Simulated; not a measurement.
Task: Ionisation of the mendelevium ion Md2+, [Rn] 5f13, to [Rn] 5f12 as the strength of local exchange is varied. All-electron calculation, scalar-relativistic Kohn-Sham, Slater X-alpha exchange (alpha = 2/3 is LDA exchange), no correlation, spin-polarised, spherical densities, point nucleus; open shells are filled with parallel spins first (spin-orbit coupling, left out, can overturn this in heavy ions). Program: a radial shooting solver on a logarithmic mesh with Libxc functionals.

| alpha | E(Md2+) (hartree) | exchange (hartree) | IE (eV) | -e of the level emptied (eV) | <r> of it (bohr) |
|---|---|---|---|---|---|
| 0.599 | -35570.5674 | -478.3216 | 24.430 | 17.199 (5f) | 1.100 |
| 0.667 | -35625.4593 | -533.5011 | 26.051 | 18.666 (5f) | 1.085 |
| 0.769 | -35707.9671 | -616.6033 | 28.588 | 20.986 (5f) | 1.064 |
| 0.82 | -35749.2972 | -658.3040 | 29.902 | 22.199 (5f) | 1.054 |
| ? | -35568.1478 | -475.8913 | 24.360 | 17.136 (5f) | 1.101 |

Which alpha was used in the last row?

Result: alpha = 0.596. NIST Atomic Spectra Database: 24.3 +/- 0.4 eV (semi-empirical). The central value is not met in this range of alpha. Open shells are spherical and high-spin; term and fine-structure splittings are not resolved. Spin-orbit splitting is averaged out at the scalar-relativistic level.

Run times: 10 timed runs behind this took 0.47 to 0.53 s of wall time each (median 0.5 s), on one thread (processor not recorded).
